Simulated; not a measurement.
The gradient vanishes at this geometry of Cl4Te, reached from a start meant as TeCl4 (point group Cs).

```xyz
5

Te    -1.2412     1.6039    -0.9416
Cl     1.2769    -1.5671    -0.8728
Cl     1.8444     1.4033     0.8097
Cl    -0.0642     0.0663     0.3259
Cl    -1.8159    -1.5062     0.6787
```
Charge 0, spin multiplicity 1.

**Question.** A frequency calculation with B3LYP (VWN5)/def2-TZVP with def2 ECPs, restricted follows. What does it show?

**Answer.** Minimum. Vibrational wavenumbers (cm⁻¹): 45, 104, 108, 113, 120, 184 (the lowest ones). Another start of this set ends 149.7 kcal/mol lower at this level (the intended structure, SMILES Cl[Te](Cl)(Cl)Cl; C2v).
